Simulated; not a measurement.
The gradient vanishes at this geometry of [Cl2GeH]+.

```xyz
4

Cl    -1.1004    -1.3751    -0.1657
Ge     0.4730     0.0009     0.6465
Cl    -1.0972     1.3769    -0.1714
H      1.7246    -0.0028    -0.3093
```
Charge +1, spin multiplicity 3.

Problem. Is this stationary point a minimum or a saddle point for B3LYP (VWN5)/def2-TZVP, unrestricted? Give the evidence from the Hessian.

Solution. Minimum. Vibrational wavenumbers (cm⁻¹): 177, 276, 385, 463, 554, 1866. At this level the state lies 59.4 kcal/mol above the end found at multiplicity 1. At this point <S²> = 2.01.
